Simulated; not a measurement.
`[F][Sn]([F])([F])[O][SiH3]` + `C[CH2][AlH][I]` → `[F][Sn]([F])([F])[I]` + `C[CH2][AlH][O][SiH3]`  (redistribution)

Computed with an electronic-structure code on PBE0-D4/def2-TZVP structures; ΔE is electronic, products minus reactants. CBS: MP2 limit from def2 TZ/QZ plus the TZ coupled-cluster correction, frozen cores. DFT in def2-TZVPP. B3LYP here is the variant with VWN-RPA as its local correlation; programs differ in this. Elements past krypton have def2 core potentials. For I, Sn outer-core shells are correlated without core-valence functions, which leaves a few kJ/mol of doubt a bond. One conformer a species, not always the lowest.

`[F][Sn]([F])([F])[O][SiH3]`:

Z-matrix (Å, degrees):
```
Sn
F 1 1.885
F 1 1.884 2 107.6
F 1 1.880 2 108.1 3 116.5
O 1 1.899 2 111.7 3 -122.9
Si 5 1.654 1 138.8 2 58.9
H 6 1.485 5 110.0 1 59.9
H 6 1.485 5 110.0 1 -60.5
H 6 1.481 5 106.7 1 179.7
```

`C[CH2][AlH][I]`:

Cartesian coordinates in Å:
```
C 0.358 0.347 -1.229
C 0.458 -0.569 -0.013
Al -0.670 -0.158 1.523
I -2.151 1.834 1.442
H 0.603 1.381 -0.975
H 1.037 0.036 -2.028
H -0.653 0.359 -1.642
H 0.237 -1.609 -0.292
H 1.490 -0.603 0.363
H -0.709 -1.019 2.850
```

`[F][Sn]([F])([F])[I]`:

```xyz
5

F    -1.721    0.850    0.010
Sn   -0.005    0.063    0.042
F     1.186    1.420   -0.513
F     0.382   -0.236    1.866
I     0.158   -2.097   -1.406
```

`C[CH2][AlH][O][SiH3]`:

Cartesian coordinates in Å:
```
C 1.232 1.024 -1.009
C 0.167 1.809 -0.243
Al -1.112 0.751 0.782
O -0.974 -0.932 0.791
Si -0.548 -2.483 0.589
H 1.913 1.682 -1.557
H 0.785 0.341 -1.736
H 1.841 0.411 -0.340
H -0.406 2.448 -0.929
H 0.639 2.519 0.450
H -2.298 1.371 1.627
H 0.734 -2.588 -0.162
H -1.601 -3.208 -0.173
H -0.373 -3.144 1.910
```

**Question.** Is it downhill or uphill in electronic energy at CCSD(T)/CBS, and by how much? (Estimate.)

**Answer.** The calculation gave: Downhill: ΔE = -0.79 eV.

**Question.** What do these levels give: PBE-D4, r2SCAN-D4, B3LYP-D4, PBE, PBE0, HF/def2-TZVPP, SCS-MP2/def2-TZVPP, CCSD/def2-TZVPP, MP2/def2-QZVPP, SCS-MP2/def2-QZVPP, MP2/CBS(def2), CCSD/CBS(def2)? (Best estimate.)

**Answer.** The calculation gave: PBE-D4 -0.85, r2SCAN-D4 -0.87, B3LYP-D4 -0.94, PBE -0.85, PBE0 -0.83, HF/def2-TZVPP -0.79, SCS-MP2/def2-TZVPP -0.76, CCSD/def2-TZVPP -0.76, MP2/def2-QZVPP -0.78, SCS-MP2/def2-QZVPP -0.78, MP2/CBS(def2) -0.80, CCSD/CBS(def2) -0.81 eV.

Largest T1 diagnostic among the species: 0.015.

In def2-TZVPP, CCSD(T) changes the Hartree–Fock value by +0.05 eV (the triples alone add +0.02 eV) and MP2 changes it by +0.04 eV.

Wall-clock times of runs on species here (5 to 14 atoms): PBE-D4/def2-TZVPP single point (4 runs), 2 to 3.1 s each; PBE0-D4/def2-TZVPP single point (4 runs), 2.6 to 3.3 s each; r2SCAN-D4/def2-TZVPP single point (4 runs), 3.7 to 5.5 s each; MP2/def2-QZVPP single point (4 runs), 11 to 27 s each; PBE0-D4/def2-TZVP vibrational analysis (3 runs), 81 s to 3.3 min each; CCSD(T)/def2-TZVPP single point (4 runs), 2.8 to 8.8 min each. They ran on 4 to 8 threads of AMD EPYC 7B13 or Arm Neoverse V1. The hosts were shared, and the program was a development build.
